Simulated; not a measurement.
Results of a calculation; reference values are marked as such.
Species: Cs4+. Configuration: [Kr] 4d10 5s2 5p3. Level of theory: non-relativistic Kohn-Sham, LDA (Slater exchange, Perdew-Zunger correlation), spin-unpolarised, spherical densities, point nucleus; relativity is left out, which matters for an element this heavy (a radial shooting solver on a logarithmic mesh with Libxc functionals).

Normalised radial functions P(r) = r R(r), r in bohr:

```
   r/bohr * 5p (the largest magnitude, 0.863, reaches the edge; | marks zero)
 0.002097                             *
 0.002775                             *
 0.003672                             *
 0.004858                             *
 0.006428                             *
 0.008505                             |*
  0.01116                             |*
  0.01477                             | *
  0.01954                             | *
  0.02586                             |  *
  0.03421                             |    *
  0.04527                             |     *
  0.05942                             |     *
  0.07862                             |    *
    0.104                             | *
   0.1376                          *  |
   0.1821                     *       |
    0.241                    *        |
   0.3163                          *  |
   0.4185                             |      *
   0.5537                             |             *
   0.7326                             |         *
   0.9694                        *    |
    1.272         *                   |
    1.684  *                          |
    2.228       *                     |
    2.947                  *          |
      3.9                          *  |
     5.16                            *|
```

5p: eigenvalue -50.843 eV, 3 radial nodes at r = 0.118, 0.350, 0.897 bohr, <r> = 1.87 bohr, 90 % of the charge inside 2.68 bohr.

Time and hardware: the run behind this needed 0.1 s (wall time) on one thread (processor not recorded).
